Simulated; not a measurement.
H₄Al, charge -1, singlet, geometry from GFN2-xTB (such geometries of metal compounds can be far from the true shape) (a gas-phase anion, which may not be bound at this level); the program with MP2/pcseg-1.

Starting point, a job that works:

The input:
Input:
```yaml
crystal:
  periodic: [false, false, false]
  atoms:
    - {symbol: Al, position_ang: [0.00000000, 0.00000000, 0.00000000]}
    - {symbol: H, position_ang: [1.18926445, -0.20785140, 1.09178746]}
    - {symbol: H, position_ang: [-1.18488180, 0.90443151, 0.65391954]}
    - {symbol: H, position_ang: [-0.59986665, -1.45031671, -0.43161723]}
    - {symbol: H, position_ang: [0.59548400, 0.75373660, -1.31408978]}
basis:
  gaussian:
    orbitals: pcseg-1.json
total_charge: -1
magnetization: {spin_polarized: false}
correlation: {method: mp2}
```
The basis file holds pcseg-1 in the JSON format of the Basis Set Exchange.

It converges to -244.30540 Eh.

Edit:
```diff
   gaussian:
-    orbitals: pcseg-1.json
+    orbital: pcseg-1.json
 total_charge: -1
```

Problem. Predict the outcome of the edited job.

Solution. A key is misspelt. The program stops before any SCF cycle: `Error: YAML parse error: error: line 11 column 5: unknown field 'orbital', expected one of orbitals, fitting, final_grid, nuclear_model, ghost_atoms, point_charges, symmetry_tolerance_ang, pivot_positions_ang, initial_orbitals, maximum_overlap, occupation`.

Edit:
```diff
 crystal:
-  periodic: [false, false, false]
   atoms:
```

Problem. What does the program do after this edit?

Solution. periodic was left out. The program stops before any SCF cycle: `Error: YAML parse error: error: line 2 column 3: crystal: missing field 'lattice' (a structure is typed as 'lattice' and 'atoms', a molecule's as 'atoms' in Å alone, or read from a run's directory, 'checkpoint')`.

Edit:
```diff
   gaussian:
-    orbitals: pcseg-1.json
+  orbitals: pcseg-1.json
 total_charge: -1
```

Problem. Predict the outcome of the edited job.

Solution. The block under gaussian lost its indent. The program stops before any SCF cycle: `Error: YAML parse error: error: line 10 column 11: 'gaussian:' is empty; name the basis at 'orbitals', or remove the key`.
